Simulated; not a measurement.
All-electron atom: Th in [Rn] 7s2 6d(up 1.75, down 0.25) (fractional occupations, a model configuration).

Method: scalar-relativistic Kohn-Sham, BLYP, spin-polarised, spherical densities, finite nucleus; Fermi nuclear charge, rms radius 5.7848 fm; computed with a radial shooting solver on a logarithmic mesh with Libxc functionals.

Energy parts (eV):
total: -719324.58
kinetic: 837550.27
electron-nucleus: -1813171.01
Hartree: 268662.42
exchange-correlation: -12366.26

Orbitals (lengths in bohr, moments of r in powers of bohr):
orbital,occ.,eigenvalue (eV),<r>
1s up,1,-109919.1,0.01410
1s down,1,-109919.1,0.01410
2s up,1,-20385.46,0.05923
2s down,1,-20385.44,0.05923
2p up,3,-17072.80,0.05486
2p down,3,-17072.78,0.05486
3s up,1,-5109.187,0.1528
3s down,1,-5109.179,0.1528
3p up,3,-4183.715,0.1565
3p down,3,-4183.706,0.1565
3d up,5,-3350.350,0.1422
3d down,5,-3350.335,0.1422
4s up,1,-1284.002,0.3318
4s down,1,-1283.984,0.3318
4p up,3,-981.2334,0.3565
4p down,3,-981.2168,0.3565
4d up,5,-666.2961,0.3707
4d down,5,-666.2763,0.3707
4f up,7,-329.0836,0.3702
4f down,7,-329.0621,0.3702
5s up,1,-282.6036,0.6974
5s down,1,-282.5409,0.6974
5p up,3,-190.2495,0.7848
5p down,3,-190.1913,0.7848
5d up,5,-90.5899,0.9291
5d down,5,-90.5359,0.9289
6s up,1,-45.7164,1.536
6s down,1,-45.4706,1.532
6p up,3,-23.2850,1.882
6p down,3,-22.8478,1.874
6d up,1.75,-3.1225,3.131
6d down,0.25,-2.5792,3.218
7s up,1,-4.4116,4.040
7s down,1,-4.0108,4.141

The highest occupied level is 6d down at -2.579 eV. The density falls to 0.001 e/bohr^3 at r = 5.47 bohr. Summed over all electrons, <r^2> = 110.7 bohr^2, which gives a Langevin (diamagnetic) susceptibility term of -87.7 x 10^-6 cm^3/mol. The electron density at the nucleus is 5.731e+06 e/bohr^3 (large components only).

Cost: the calculation behind this took 0.35 s on one thread (processor not recorded).
